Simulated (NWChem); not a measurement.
# BH$_{3}$SF$_{2}$; SMILES of its parts B(F)F.S

```xyz
7

B      0.4965    -1.1461     0.0000
H      1.6906    -1.0173     0.0000
F     -0.1696    -1.3235     1.1283
F     -0.1696    -1.3235    -1.1283
S      0.0395     1.7184     0.0000
H     -0.8765     1.5383     0.9749
H     -0.8765     1.5383    -0.9749
```
Atoms are numbered in this order, from 1.

Program: NWChem. Pople sets run with spherical d functions. Structure relaxed at the PBE0/def2-SVP level. Total energies compare along this basis series because the functional is fixed.

```tsv
level	basis functions	energy (Ha)	highest occupied level (eV)	orbital gap (eV)	dipole (D)
TPSS/STO-3G	27	-617.0542	-3.20	6.85	1.67
TPSS/3-21G	46	-621.4697	-6.88	6.75	1.45
TPSS/6-31G*	66	-624.6454	-6.72	6.24	1.24
TPSS/6-31+G*	82	-624.6647	-6.90	6.20	1.15
TPSS/6-311G**	98	-624.7550	-6.87	6.24	1.09
TPSS/6-311++G**	117	-624.7633	-6.92	6.08	1.17
```
